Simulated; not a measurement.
Effect of the nuclear size on neutral actinium, [Rn] 6d1 7s2. Calculated with a radial shooting solver on a logarithmic mesh with Libxc functionals: Dirac Kohn-Sham, exchange-only LDA, spin-unpolarised, spherical densities, finite nucleus; open shells are shared between the two j in proportion to 2j + 1; Fermi nuclear charge, rms radius 5.6697 fm. The rms radius is varied about that value; shifts are against it.

rms radius (fm)  total energy shift (eV)  density at nucleus (e/bohr^3)  1s1/2 shift (meV)  2s1/2 shift (meV)  6s1/2 shift (meV)  6p1/2 shift (meV)  7s1/2 shift (meV)  6d5/2 shift (meV)  7p1/2 (empty) shift (meV)
4.6378                             -89.3                       5.36e+06             -34900              -5690              -14.3               1.55              -1.07               1.13                      0.461
5.4429                             -20.4                      4.929e+06              -7960              -1300              -3.26              0.352             -0.243              0.258                      0.105
5.6697                                 0                      4.825e+06              0.000              0.000              0.000              0.000              0.000              0.000                      0.000
6.2083                              49.9                      4.601e+06              19500               3180               8.00             -0.861              0.595             -0.633                     -0.258
6.3784                              66.1                      4.536e+06              25800               4210               10.6              -1.14              0.788             -0.838                     -0.341

Slopes of the eigenvalues against <r^2> in GHz/fm^2, as finite differences over the two radii next to the reference (eigenvalue slopes, not the field-shift constants of lines): 1s1/2 745000, 2s1/2 121000, 6s1/2 305, 6p1/2 -32.9, 7s1/2 22.7, 6d5/2 -24.1, 7p1/2 (empty) -9.84.

Cost: 5 timed runs behind this took 0.15 to 0.16 s of wall time each (median 0.15 s), on one thread (processor not recorded).
